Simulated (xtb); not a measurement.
Species: H₅AlBSi, SMILES `[BH2][Al-][SiH3]` (charge -1, multiplicity 3).

Q: Give a relaxed geometry from GFN2-xTB (xtb).

A: This is not unique; one that fits is the end point of this relaxation (other conformers can exist; outside a Z-matrix the atoms follow the SMILES, hydrogens last).
Z-matrix (Å, degrees):
```
Al
B 1 1.9912
H 2 1.2051 1 124.65
H 2 1.2065 3 113.29 1 179.96
Si 1 2.4352 2 128.62 3 0.11
H 5 1.5049 1 129.48 2 -2.67
H 5 1.5066 6 97.87 1 -129.82
H 5 1.5068 6 97.70 7 -100.45
```
